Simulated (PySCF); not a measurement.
Intended: Cl5Mo, doublet, geometry from GFN2-xTB (such geometries of metal compounds can be far from the true shape) (all electrons, no relativity), SCAN/3-21G (PySCF).

The PySCF input:
```python
from pyscf import gto, scf, dft

mol = gto.M(
    atom='''
Mo
Cl 1 2.182564
Cl 1 2.356245 2 90.190920
Cl 1 2.356245 2 90.190920 3 179.060832
Cl 1 2.182564 2 135.748842 4 90.469584
Cl 1 2.262650 5 112.125579 3 -89.530416
''',
    basis='3-21g',
    charge=0,
    spin=1,
    verbose=4,
)

mf = dft.UKS(mol)
mf.xc = 'scan'
mf.grids.level = 0
mf.kernel()
```

The log (banner, timings and long lists left out):

```
cycle= 8 E= -6242.98264645332  delta_E= 1.07  |g|= 3.05  |ddm|= 1.45
cycle= 9 E= -6243.5249371147  delta_E= -0.542  |g|= 2.96  |ddm|= 0.94
cycle= 10 E= -6215.6202152866  delta_E= 27.9  |g|= 4.44  |ddm|= 12.7
cycle= 11 E= -6248.20069805462  delta_E= -32.6  |g|=  1.1  |ddm|= 12.4
cycle= 12 E= -6248.53146656923  delta_E= -0.331  |g|= 0.735  |ddm|= 2.16
cycle= 13 E= -6248.8133549129  delta_E= -0.282  |g|= 0.43  |ddm|= 1.71
cycle= 14 E= -6248.85601453198  delta_E= -0.0427  |g|= 0.327  |ddm|= 1.11
cycle= 15 E= -6248.87946069463  delta_E= -0.0234  |g|= 0.253  |ddm|= 0.642
cycle= 16 E= -6248.91015855787  delta_E= -0.0307  |g|= 0.151  |ddm|= 1.04
cycle= 17 E= -6248.91897801796  delta_E= -0.00882  |g|= 0.0959  |ddm|= 0.306
cycle= 18 E= -6248.92574349832  delta_E= -0.00677  |g|= 0.0247  |ddm|= 0.174
cycle= 19 E= -6248.92619761268  delta_E= -0.000454  |g|= 0.00873  |ddm|= 0.049
cycle= 20 E= -6248.92619164159  delta_E= 5.97e-06  |g|= 0.0113  |ddm|= 0.0412
cycle= 21 E= -6248.92628487205  delta_E= -9.32e-05  |g|= 0.00258  |ddm|= 0.0257
cycle= 22 E= -6248.92628772749  delta_E= -2.86e-06  |g|= 0.00251  |ddm|= 0.00449
cycle= 23 E= -6248.92628253911  delta_E= 5.19e-06  |g|= 0.00319  |ddm|= 0.00792
cycle= 24 E= -6248.92630712084  delta_E= -2.46e-05  |g|= 0.00297  |ddm|= 0.0465
cycle= 25 E= -6248.92634668975  delta_E= -3.96e-05  |g|= 0.00207  |ddm|= 0.0718
cycle= 26 E= -6248.92636698055  delta_E= -2.03e-05  |g|= 0.00246  |ddm|= 0.0381
cycle= 27 E= -6248.92637444119  delta_E= -7.46e-06  |g|= 0.00244  |ddm|= 0.0124
cycle= 28 E= -6248.92637747575  delta_E= -3.03e-06  |g|= 0.00237  |ddm|= 0.00461
cycle= 29 E= -6248.92636718904  delta_E= 1.03e-05  |g|= 0.00233  |ddm|= 0.0173
cycle= 30 E= -6248.92633956967  delta_E= 2.76e-05  |g|= 0.00197  |ddm|= 0.0524
cycle= 31 E= -6248.92630638063  delta_E= 3.32e-05  |g|= 0.00202  |ddm|= 0.0667
cycle= 32 E= -6248.92618285582  delta_E= 0.000124  |g|= 0.0048  |ddm|= 0.156
cycle= 33 E= -6248.92624039694  delta_E= -5.75e-05  |g|= 0.00358  |ddm|= 0.0576
cycle= 34 E= -6248.92631876372  delta_E= -7.84e-05  |g|= 0.00218  |ddm|= 0.125
cycle= 35 E= -6248.92632464887  delta_E= -5.89e-06  |g|= 0.00239  |ddm|= 0.0134
cycle= 36 E= -6248.9263482929  delta_E= -2.36e-05  |g|= 0.00253  |ddm|= 0.0472
cycle= 37 E= -6248.92641713434  delta_E= -6.88e-05  |g|= 0.00453  |ddm|= 0.187
cycle= 38 E= -6248.92641436456  delta_E= 2.77e-06  |g|= 0.00468  |ddm|= 0.0128
cycle= 39 E= -6248.92640982028  delta_E= 4.54e-06  |g|= 0.00505  |ddm|= 0.00608
cycle= 40 E= -6248.92640860983  delta_E= 1.21e-06  |g|= 0.00509  |ddm|= 0.0035
cycle= 41 E= -6248.9264184658  delta_E= -9.86e-06  |g|= 0.0033  |ddm|= 0.0755
cycle= 42 E= -6248.92631053511  delta_E= 0.000108  |g|= 0.00199  |ddm|= 0.213
cycle= 43 E= -6248.92633063271  delta_E= -2.01e-05  |g|= 0.000893  |ddm|= 0.035
cycle= 44 E= -6248.92635168862  delta_E= -2.11e-05  |g|= 0.00118  |ddm|= 0.0415
cycle= 45 E= -6248.92636363491  delta_E= -1.19e-05  |g|= 0.00112  |ddm|= 0.0208
cycle= 46 E= -6248.92633790345  delta_E= 2.57e-05  |g|= 0.00202  |ddm|= 0.0412
cycle= 47 E= -6248.92631576155  delta_E= 2.21e-05  |g|= 0.0018  |ddm|= 0.0461
cycle= 48 E= -6248.92633265815  delta_E= -1.69e-05  |g|= 0.00208  |ddm|= 0.0363
cycle= 49 E= -6248.92629122378  delta_E= 4.14e-05  |g|= 0.00203  |ddm|= 0.0831
cycle= 50 E= -6248.92626698608  delta_E= 2.42e-05  |g|= 0.00242  |ddm|= 0.039
SCF not converged.
SCF energy = -6248.92626698608 after 50 cycles  <S^2> = 0.75852291  2S+1 = 2.0085048
```

Problem. Diagnose this run.

Solution. grids.level = 0 is too coarse. The run doesn't converge: `SCF not converged.`. Mend: leave the default.
```diff
 mf.xc = 'scan'
-mf.grids.level = 0
 mf.kernel()
```
The mended run converges to -6249.39050 Eh.
